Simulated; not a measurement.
Species: the astatine ion At31+. Configuration: [Ar] 3d10 4s2 4p5.75 4d10 4f8 5p0.25 (fractional occupations, a model configuration).

Calculated with a radial shooting solver on a logarithmic mesh with Libxc functionals: scalar-relativistic Kohn-Sham, B86b exchange with PBE correlation, spin-polarised, spherical densities, point nucleus; open shells are filled with parallel spins first (spin-orbit coupling, left out, can overturn this in heavy ions).

Energy parts (hartree):
part                       energy
total                 -22382.9798
kinetic                25653.7889
electron-nucleus      -53992.4347
Hartree                 6326.8976
exchange-correlation    -371.2316

Orbitals (lengths in bohr, moments of r in powers of bohr):
| orbital | occ. | eigenvalue (hartree) | <r^4> | <r^2> |
|---|---|---|---|---|
| 1s up | 1 | -3565.222 | 2.945e-07 | 0.0003247 |
| 1s down | 1 | -3565.211 | 2.945e-07 | 0.0003247 |
| 2s up | 1 | -678.0402 | 0.00004185 | 0.004903 |
| 2s down | 1 | -678.0243 | 0.00004184 | 0.004903 |
| 2p up | 3 | -582.2706 | 0.00003566 | 0.004235 |
| 2p down | 3 | -582.2527 | 0.00003565 | 0.004234 |
| 3s up | 1 | -194.3912 | 0.001477 | 0.03134 |
| 3s down | 1 | -194.1085 | 0.001472 | 0.03129 |
| 3p up | 3 | -167.1980 | 0.001672 | 0.03274 |
| 3p down | 3 | -166.9050 | 0.001665 | 0.03266 |
| 3d up | 5 | -140.8851 | 0.001277 | 0.02710 |
| 3d down | 5 | -140.6591 | 0.001269 | 0.02702 |
| 4s up | 1 | -72.79853 | 0.02763 | 0.1399 |
| 4s down | 1 | -72.36534 | 0.02778 | 0.1402 |
| 4p up | 3 | -63.51923 | 0.03532 | 0.1570 |
| 4p down | 2.75 | -63.11003 | 0.03556 | 0.1575 |
| 4d up | 5 | -53.40699 | 0.04095 | 0.1655 |
| 4d down | 5 | -53.00216 | 0.04135 | 0.1662 |
| 4f up | 7 | -42.73391 | 0.03883 | 0.1535 |
| 4f down | 1 | -42.28070 | 0.03959 | 0.1548 |
| 5s up | 0 | -36.60594 | 0.3141 | 0.4831 |
| 5s down | 0 | -36.38160 | 0.3171 | 0.4855 |
| 5p up | 0.25 | -32.97234 | 0.4074 | 0.5489 |
| 5p down | 0 | -32.76574 | 0.4113 | 0.5516 |
| 5d up | 0 | -28.78472 | 0.5260 | 0.6189 |
| 5d down | 0 | -28.58763 | 0.5315 | 0.6222 |

The highest occupied level is 5p up at -897.22 eV. The configuration is held as typed, so some empty levels lie below it. Spin moment in Bohr magnetons: 6.5. The density falls to 0.001 e/bohr^3 at r = 1.28 bohr.

The calculation behind this needed 0.25 s (wall time) on one thread (processor not recorded).
